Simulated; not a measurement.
diethyl ether (C$_{4}$H$_{10}$O), singlet, geometry from GFN2-xTB. Base run: HF/6-31G run with an electronic-structure code.

Geometry (Å):
```xyz
15

C      2.3110     0.4295    -0.1013
C      0.8068     0.6528    -0.1133
O      0.1801    -0.5177     0.3660
C     -1.2007    -0.3968     0.6094
C     -2.0544    -0.3005    -0.6547
H      2.6457     0.2146     0.9097
H      2.5609    -0.4175    -0.7339
H      2.8221     1.3151    -0.4686
H      0.5418     1.5068     0.5312
H      0.4727     0.8814    -1.1361
H     -1.3940     0.4758     1.2540
H     -1.4635    -1.3033     1.1614
H     -3.1057    -0.3614    -0.3871
H     -1.8123    -1.1201    -1.3266
H     -1.8842     0.6401    -1.1731
```
Charge 0, spin multiplicity 1.
All else is at the program's defaults.

Each row names what was changed in the base input (with any setting that the change needs).

| change | E (Eh) |
|---|---|
| base | -232.03983 |
| functional = B2GP-PLYP | … |
| functional = b3lyp5 | -233.43874 |
| functional = lc_wpbe | -233.44910 |
| functional = pbe0; dispersion = d3bjatm | -233.31601 |
| functional = wB97X | … |
| functional = PBE-QIDH | -233.09309 |
| functional = b3lyp; dispersion = d3bj | … |
| functional = pbe | -233.27967 |
| functional = pbe0; dispersion = d3bj | -233.31602 |
| functional = b3lyp; dispersion = d4 | -233.60662 |
| functional = pbe; dispersion = d3bjatm | … |
| functional = BHLYP | -233.43295 |

Q: What belongs in the gaps?

A: 
- functional = B2GP-PLYP, E (Eh): -233.13580
- functional = wB97X, E (Eh): -233.52553
- functional = b3lyp; dispersion = d3bj, E (Eh): -233.60839
- functional = pbe; dispersion = d3bjatm, E (Eh): -233.28926

Absolute energies of different levels of theory aren't comparable as measures of quality.
